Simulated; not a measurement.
Values are calculated unless marked as measured or tabulated.
Excited configurations of Md III: one electron is placed in a higher orbital outside [Rn] 5f12. The ground configuration is [Rn] 5f13. Code: a radial shooting solver on a logarithmic mesh with Libxc functionals. Model: scalar-relativistic Kohn-Sham, BLYP, spin-polarised, spherical densities, point nucleus; open shells are filled with parallel spins first (spin-orbit coupling, left out, can overturn this in heavy ions). Excitation = E - E(ground); binding = E(ion) - E, where the ion is the core of charge +3; n* = 3/sqrt(2 binding) in atomic units, and the quantum defect is n - n*.

| outer orbital | excitation (eV) | binding (eV) | n* | quantum defect | eigenvalue (eV) | <r> (bohr) |
|---|---|---|---|---|---|---|
| 6d | 8.020 | 19.286 | 2.520 | 3.480 | -14.930 | 2.500 |
| 6f | 19.372 | 7.933 | 3.929 | 2.071 | -6.260 | 5.670 |
| 7s | 5.566 | 21.739 | 2.373 | 4.627 | -18.272 | 3.040 |
| 7p | 12.111 | 15.195 | 2.839 | 4.161 | -12.671 | 3.946 |
| 7d | 17.888 | 9.418 | 3.606 | 3.394 | -7.881 | 5.790 |
| 7f | 21.933 | 5.372 | 4.774 | 2.226 | -4.412 | 9.702 |

The Delta-SCF ionisation energy is 27.306 eV (NIST Atomic Spectra Database: 24.3 eV, semi-empirical). Self-interaction in the functional shifts the binding energies and quantum defects, so they are the method's values and not measured ones. Open shells are spherical and high-spin; term and fine-structure splittings are not resolved. Spin-orbit splitting is averaged out at the scalar-relativistic level.

Run times: 8 timed runs behind this needed 0.42 to 0.58 s of wall time each (median 0.44 s), on one thread (processor not recorded).
